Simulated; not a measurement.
Er IV, configuration [Xe] 4f11 (the NIST ground configuration). All-electron calculation, Dirac Kohn-Sham, PBE, spin-unpolarised, spherical densities, finite nucleus; open shells are shared between the two j in proportion to 2j + 1; Fermi nuclear charge, rms radius 5.2516 fm. Program: a radial shooting solver on a logarithmic mesh with Libxc functionals.

X-ray form factor f0, the Fourier transform of the density (f0(0) = 65):

sin(theta)/lambda (1/angstrom),f0 (electrons)
0.05,64.395
0.1,62.672
0.15,60.073
0.2,56.919
0.25,53.521
0.3,50.126
0.4,43.903
0.5,38.692
0.6,34.359
0.8,27.545
1,22.632
1.25,18.621
1.5,16.113
2,12.618

Cost: the run behind this needed 0.2 s on one thread (processor not recorded).
